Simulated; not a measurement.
Species: Rf6+. Configuration: [Rn] 5f12. Method: Dirac Kohn-Sham, relativistic LDA (MacDonald-Vosko exchange, VWN5 correlation), spin-unpolarised, spherical densities, finite nucleus; open shells fill j = l - 1/2 first; Fermi nuclear charge, rms radius 5.95 fm; computed with a radial shooting solver on a logarithmic mesh with Libxc functionals.

X-ray form factor f0, the Fourier transform of the density (f0(0) = 98):

sin(theta)/lambda (1/angstrom)  f0 (electrons)
0.05                                    97.312
0.1                                     95.325
0.15                                    92.248
0.2                                     88.379
0.25                                    84.041
0.3                                     79.529
0.4                                     70.846
0.5                                     63.332
0.6                                     57.131
0.8                                     47.763
1                                       40.994
1.25                                    34.652
1.5                                     29.634
2                                       21.863

Time and hardware: the calculation behind this took 0.15 s of wall time on one thread (processor not recorded).
